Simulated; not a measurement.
A nudged elastic band was laid between two geometries of AlFH₄SSi (8 atoms, charge 0, multiplicity 1).

Theory: RKS PBE0-D4/def2-SVP.

| Item | Value |
| --- | --- |
| movable images | 5 |
| climbing image | yes |
| spring | 5.0 eV/Å² |
| optimiser | quadratic models (default) |
| start path | IDPP |
| force threshold | 0.03 eV/Å |
| iteration limit | 60 |
| end points | relaxed |

Image 0:

```xyz
8
Properties=species:S:1:pos:R:3
F -1.496 -1.585 0.649
Si -0.161 -0.649 0.780
Al -0.370 1.483 -0.392
S 1.530 -1.556 -0.199
H 0.259 -0.669 2.212
H -0.571 1.374 -1.968
H -0.174 2.892 0.318
H 1.075 -1.347 -1.455
```

Image 6:

```xyz
8
Properties=species:S:1:pos:R:3
F -1.525 -1.542 0.693
Si -0.162 -0.643 0.787
Al -0.334 1.492 -0.383
S 1.475 -1.593 -0.243
H 0.298 -0.676 2.207
H -0.018 2.885 0.315
H -0.625 1.400 -1.946
H 0.983 -1.381 -1.486
```

**Question.** What changes between the two ends?

**Answer.** No bond is made or broken. The dihedral S4–Si2–Al3–H7 goes from -116 to 60°. The two ends are copies of one structure, up to a mirror image or an exchange of like atoms.

**Question.** Give the energies along the band, and the barrier.

**Answer.** It converged. The highest image is number 3 of 0 to 6, 0.064 eV above the ends, which have the same energy within 2 meV. A vibrational analysis at the climbing image gives one clearly imaginary mode, 92i cm⁻¹: a first-order saddle point.

| image | path coordinate (Å) | energy (eV) | dihedral S4–Si2–Al3–H7 (°) |
| --- | --- | --- | --- |
| 0 | 0.00 | 0.000 | -116 |
| 1 | 0.96 | 0.016 | -152 |
| 2 | 1.93 | 0.045 | 176 |
| 3 | 2.89 | 0.064 | 145 |
| 4 | 3.75 | 0.053 | 117 |
| 5 | 4.62 | 0.021 | 88 |
| 6 | 5.48 | 0.000 | 60 |

**Question.** What is the geometry of the highest image?

**Answer.** 
```xyz
8
Properties=species:S:1:pos:R:3
F -1.466 -0.916 1.338
Si 0.025 -0.608 0.738
Al -0.014 1.599 -0.356
S 0.664 -2.180 -0.575
H 0.994 -0.754 1.868
H 1.088 1.927 -1.454
H -1.121 2.675 0.025
H -0.078 -1.802 -1.639
```

**Question.** What are the harmonic wavenumbers there?

**Answer.** 92i, 100, 158, 220, 249, 370, 427, 526, 548, 650, 763, 808, 852, 884, 1928, 1943, 2211, 2716 cm⁻¹.

Time of the run: 2.6 min on 1 CPU thread of a shared host.
